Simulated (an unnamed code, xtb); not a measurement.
One start relaxed at several levels (xtb for GFN2-xTB, else the unnamed code in def2-TZVP with def2 ECPs; the unnamed code runs unrestricted): SbF4 (intended: SMILES [F][Sb]([F])([F])[F]), positions of Sb1 and F5 exchanged.

```xyz
5

Sb     1.6808    -1.5568     0.3307
F     -0.3830     1.0098    -1.6576
F     -0.7662     1.3377     1.2852
F     -0.9616    -1.0372     0.0030
F      0.4299     0.2466     0.0389
```
Charge 0, spin multiplicity 2.

Bonds are judged by distance (1.2 times the sum of covalent radii, 1.32 for bridging hydrogen, 1.5 where pieces are held stiffly; atoms across a flat four-ring of two O, N, S or halogen bridges, and doubly bridged s-block atoms, are not joined).

The multiplicity alone is fixed; the levels may sit in different spatial states.

```
level                  first stationary point  lowering from it (kcal/mol)                                                         final structure  point group  F–Sb bonds (Å)  lowest mode (cm⁻¹)  rough cost (core-s, shared machine)
--------  -----------------------------------  ---------------------------  ----------------------------------------------------------------------  -----------  --------------  ------------------  -----------------------------------
GFN2-xTB                              minimum                          0.0                                                              same bonds          C2v  1.918 to 2.110                  74                                    -
PBE                                   minimum                          0.0                                                              same bonds           C1  1.909 to 2.328                  78                                  500
PBE0      minimum of the loosely bound pieces                          0.0  complex of F3Sb + F (closest contact F···F 2.1 Å), [F].[F][Sb]([F])[F]           C1  1.882 to 1.922                  45                                 1000
```

Spin–orbit coupling is left out, which matters for heavy atoms.
GFN2-xTB: This xTB method has no spin polarisation; the multiplicity only sets the occupations.
PBE: Another start of this set ends 34.3 kcal/mol lower at this level (same bonds; that end against this one: F–Sb 1.90/1.96 against 1.91/1.93/2.03/2.33 Å; sorted bond angles differing by up to 43°, perhaps another electronic state; C2v).
PBE, PBE0: At the end point <S²> = 0.75.
PBE0: Another start of this set ends 36.5 kcal/mol lower at this level (the intended structure, SMILES [F][Sb]([F])([F])[F]; C2v).
PBE0: Which piece holds the spin is not read from the run.
PBE0: Distances between the pieces and their soft modes are only loosely converged.
